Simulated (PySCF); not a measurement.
Ga2(mu-OMe)2(H)4 (C2H10Ga2O2), SMILES C[O][GaH2].[O](C)[GaH2] (of the two monomers; the molecule is their bridged dimer), neutral, multiplicity 1. Atoms are numbered in the order given.

```xyz
16

Ga     1.4744    -0.2789     0.0746
Ga    -1.4723     0.2738    -0.1201
O      0.2483     1.2365    -0.2488
C      0.4564     2.5382     0.2879
H      1.3354     2.5480     0.9688
H      0.6349     3.2718    -0.5279
H     -0.4292     2.8703     0.8727
H      2.1925     0.0158     1.4465
H      2.0856    -0.8290    -1.2707
O     -0.2510    -1.2213     0.3331
C     -0.4617    -2.5292    -0.1880
H     -1.4657    -2.8993     0.1085
H     -0.3914    -2.5549    -1.2994
H      0.2928    -3.2300     0.2274
H     -2.2032     0.8401     1.1564
H     -2.0650    -0.0508    -1.5447
```
Charge 0, spin multiplicity 1.

Geometry: PBE-D3(BJ)/def2-SVP. The isomer is the one that the SMILES or the coordinates give; other isomers of the formula were not compared.

The numbers are results of PBE0/pcSseg-1 (PySCF), not measurements.

GIAO shieldings, no solvent; atoms listed in one row are averaged. δ = σ(ref) − σ: ¹⁷O against H2O (σ = 334.2 ppm); ¹³C against TMS (σ = 186.3 ppm); ¹H against TMS (σ = 31.56 ppm), references at their B3LYP-D3(BJ)/def2-TZVP geometries, non-relativistic.

```csv
nucleus,atoms,count,δ (ppm)
¹⁷O,"O3, O10",2,20.0
¹³C,C4,1,61.0
¹³C,C11,1,59.7
¹H,"H8, H9, H15, H16",4,5.14
¹H,"H5, H6, H7",3,4.15
¹H,"H12, H13, H14",3,4.03
```
